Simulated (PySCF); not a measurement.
[No(PH3)]2+ at several levels of theory

Computed with PySCF 2.14.0 (density fitting, no spin-orbit coupling) at the geometry relaxed with PBE0:

```xyz
5
[No(PH3)]2+ (singlet)
No    0.0000    0.0000   -0.2034
P     0.0000    0.0000    2.7247
H     1.2819    0.0000    3.3305
H    -0.6409    1.1101    3.3305
H    -0.6409   -1.1101    3.3305
```

| level | basis | state | HOMO (eV) | gap (eV) | charge on No1 (e) | population of f-type functions on No1 (core shells left out) | dipole about the centre of mass (D) | largest force component (eV/Å) |
| --- | --- | --- | --- | --- | --- | --- | --- | --- |
| PBE0 | No Stuttgart RSC 1997 with ECP60, P def2-SVP, H def2-SVP | singlet | -18.34 | 5.72 | 1.65 | 14.00 | 3.38 | 0.02 |
| revPBE | the same | singlet | -16.81 | 3.36 | 1.61 | 13.99 | 3.70 | 0.23 |
| CAM-B3LYP | the same | singlet | -19.59 | 7.64 | 1.64 | 14.00 | 3.29 | 0.13 |

Charges are Mulliken's, which hang on the basis. The relaxation used the grid (50, 194), these runs (75, 302) or, all-electron (x2c bases, spin-free X2C Hamiltonian), (99, 590).

Problem. What does PBE0 with No Stuttgart RSC 1997 with ECP60, P def2-TZVP, H def2-TZVP give here?

Solution. state singlet, HOMO (eV) -18.28, gap (eV) 5.67, charge on No1 (e) 1.67, population of f-type functions on No1 (core shells left out) 13.99, dipole about the centre of mass (D) 3.47, largest force component (eV/Å) 0.19. Time: 15 s on 2 threads of Intel(R) Xeon(R) 6975P-C (Granite Rapids), on a shared host, from free ions and atoms.

In the first row's basis the gap widens with exact exchange: 3.4 eV for revPBE (none); 5.7 eV for PBE0 (a fixed share); 7.6 eV for CAM-B3LYP (rising or full at long range).

No other spin state of this charge was computed.
